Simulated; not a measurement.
Species: Bh IV. Configuration: [Rn] 5f14 6d4 (the NIST ground configuration).

All-electron calculation, scalar-relativistic Kohn-Sham, PW91, spin-unpolarised, spherical densities, finite nucleus; Fermi nuclear charge, rms radius 5.97 fm (estimated from 0.836 A^(1/3) + 0.57 fm). Program: a radial shooting solver on a logarithmic mesh with Libxc functionals.

Energy parts (hartree):
part                        energy
total                  -41480.6535
kinetic                 52903.4450
electron-nucleus      -108649.1784
Hartree                 14892.2063
exchange-correlation     -627.1264

Orbitals (lengths in bohr, moments of r in powers of bohr; r(90%) holds 90 % of the orbital's charge):
orbital,occ.,eigenvalue (hartree),r(90%),<1/r>,<r^2>,<r^4>
1s,2,-6243.854,0.0202,166.8,0.0001649,8.307e-08
2s,2,-1243.897,0.0707,39.42,0.002412,0.00001044
2p,6,-964.3900,0.0725,29.47,0.002397,0.00001160
3s,2,-329.6208,0.172,14.21,0.01559,0.0003689
3p,6,-254.4835,0.187,11.50,0.01808,0.0005118
3d,10,-204.2489,0.177,10.43,0.01533,0.0004074
4s,2,-92.22102,0.356,6.229,0.06995,0.006969
4p,6,-67.85266,0.397,5.191,0.08630,0.01076
4d,10,-48.71333,0.419,4.662,0.09306,0.01311
4f,14,-30.26371,0.415,4.313,0.08546,0.01239
5s,2,-23.40582,0.698,2.927,0.2756,0.1055
5p,6,-15.41686,0.807,2.433,0.3640,0.1871
5d,10,-8.62033,0.938,2.064,0.4773,0.3372
5f,14,-2.39266,1.27,1.577,0.8087,1.174
6s,2,-4.64349,1.48,1.283,1.231,2.147
6p,6,-2.65794,1.89,0.9869,1.949,5.555
6d,4,-1.13670,2.82,0.6671,4.116,27.03

The highest occupied level is 6d at -30.931 eV. The density falls to 0.001 e/bohr^3 at r = 3.65 bohr. For comparison, the ionisation energy in NIST's Atomic Spectra Database is 37.3 eV (semi-empirical). In exact Kohn-Sham theory the highest level is minus the ionisation energy, but local and semilocal functionals leave it too shallow, through self-interaction and a potential that decays too fast; potentials with the right tail come closer. The electron density at the nucleus is 2.567e+07 e/bohr^3 (large components only).

Beside tabulated values, note that spin-unpolarised runs miss the spin-polarisation part of the exchange energy of open shells, and scalar-relativistic runs lack spin-orbit coupling.

Run time: the calculation behind this needed 0.24 s (wall time) on one thread (processor not recorded).
